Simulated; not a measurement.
The numbers below are computed, except where a source is named.
All-electron atom: Es4+ in [Rn] 5f9.

Level of theory: non-relativistic Kohn-Sham, r2SCAN, spin-unpolarised, spherical densities, point nucleus; meta-GGA in the generalised Kohn-Sham scheme; relativity is left out, which matters for an element this heavy (a radial shooting solver on a logarithmic mesh with Libxc functionals).

Energy parts (Ry):
total: -61093.0557
kinetic: 61081.7949
electron-nucleus: -144642.6032
Hartree: 23448.1289
exchange-correlation: -980.3764

Orbitals (lengths in bohr, moments of r in powers of bohr; <r^-3> diverges for s and p1/2; r(90%) holds 90 % of the orbital's charge):
orbital  occ.  eigenvalue (Ry)  r(90%)      <r>  <r^-3>      <r^2>
1s          2        -8609.776  0.0271  0.01527       -  0.0003114
2s          2        -1520.986  0.0975  0.06372       -   0.004754
2p          6        -1474.845  0.0865  0.05369   35380   0.003485
3s          2        -395.8762   0.229   0.1577       -    0.02830
3p          6        -372.9963   0.222   0.1493    8153    0.02574
3d         10        -330.2960   0.198   0.1290    1493    0.01935
4s          2        -106.6196   0.471   0.3315       -     0.1235
4p          6        -95.71964   0.473   0.3298    2190     0.1231
4d         10        -75.35826   0.476   0.3236   371.7     0.1201
4f         14        -47.02414   0.467   0.3056   99.59     0.1082
5s          2        -26.09993   0.943   0.6715       -     0.5028
5p          6        -21.64903   0.984   0.6950   550.2     0.5409
5d         10        -13.74735    1.09   0.7567   80.41     0.6485
6s          2         -5.98336    2.08    1.472       -      2.409
6p          6         -4.66363    2.29    1.612   93.27      2.897
5f          9         -4.37778    1.52   0.9832   13.21      1.142

The highest occupied level is 5f at -59.563 eV. The density falls to 0.001 e/bohr^3 at r = 3.25 bohr. Virial ratio -V/T = 2.00018.

The calculation behind this took 0.13 s of wall time on one thread (processor not recorded).
